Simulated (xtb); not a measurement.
xtb input:

```bash
xtb mol.xyz --gfnff --opt tight --chrg -1 --uhf 0
```
mol.xyz:
```
3

Cl    -0.00000000    -0.00000000    -2.60541295
I      0.00000000     0.00000000     0.00000000
Cl     0.00000000     0.00000000     2.60541295
```

Q: Predict the final energy.

A: -1.19344 Eh (GFN-FF).

It need not be the lowest isomer of its formula.
